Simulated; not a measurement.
The numbers below are computed, except where a source is named.
All-electron atom: Rf II in [Rn] 5f14 6d1 7s2. Level of theory: scalar-relativistic Kohn-Sham, PBEsol, spin-unpolarised, spherical densities, finite nucleus; Fermi nuclear charge, rms radius 5.95 fm (estimated from 0.836 A^(1/3) + 0.57 fm) (a radial shooting solver on a logarithmic mesh with Libxc functionals).

Local quantities along the radius. ELF = 1/(1 + alpha^2) is the electron localisation function; alpha = (tau - tau_W)/tau_unif compares the Pauli kinetic energy density with that of the uniform gas; s = |grad rho|/(2 (3 pi^2)^(1/3) rho^(4/3)) is the reduced gradient; -r V(r) is the screened charge that the Kohn-Sham potential presents (atomic units). tau is taken from the large components.

r (bohr)	ELF	alpha	s	-r V(r)
0.001509	0.999	0.02622	0.8153	102.8
0.002095	0.999	0.03621	0.7455	102.3
0.002908	0.997	0.05432	0.7087	101.7
0.004005	0.992	0.08943	0.7032	100.8
0.005559	0.972	0.1698	0.7266	99.67
0.007717	0.880	0.3696	0.7651	98.15
0.01063	0.595	0.8242	0.7550	96.21
0.01475	0.343	1.383	0.5662	93.64
0.02048	0.447	1.112	0.3185	90.38
0.0282	0.703	0.6502	0.3047	86.40
0.03915	0.716	0.6305	0.4293	81.36
0.05435	0.413	1.191	0.4449	75.26
0.07485	0.441	1.126	0.2104	68.30
0.1039	0.698	0.6581	0.2924	60.21
0.1442	0.433	1.145	0.4247	51.32
0.1986	0.460	1.084	0.1618	42.29
0.2757	0.706	0.6456	0.3443	33.20
0.3828	0.337	1.402	0.5131	24.92
0.5271	0.536	0.9312	0.2228	17.85
0.7318	0.589	0.8348	0.4037	11.68
1.016	0.468	1.066	0.5006	7.234
1.399	0.496	1.009	0.6686	4.558
1.942	0.298	1.535	0.9793	2.975
2.696	0.258	1.696	1.034	2.174
3.713	0.515	0.9708	1.605	1.785
5.154	0.274	1.626	3.881	1.445
7.154	0.009	10.57	13.20	1.262

On this mesh the ELF has minima near r = 0.015, 0.064, 0.17, 0.45, 2.3 bohr, which separate the shells, and maxima near 0.033 (0.75), 0.10 (0.70), 0.28 (0.71), 0.62 (0.64), 1.4 (0.50), 3.7 (0.51).

Timing: the calculation behind this took 0.27 s on one thread of Arm Neoverse N1. The host was shared, so the time is rough.
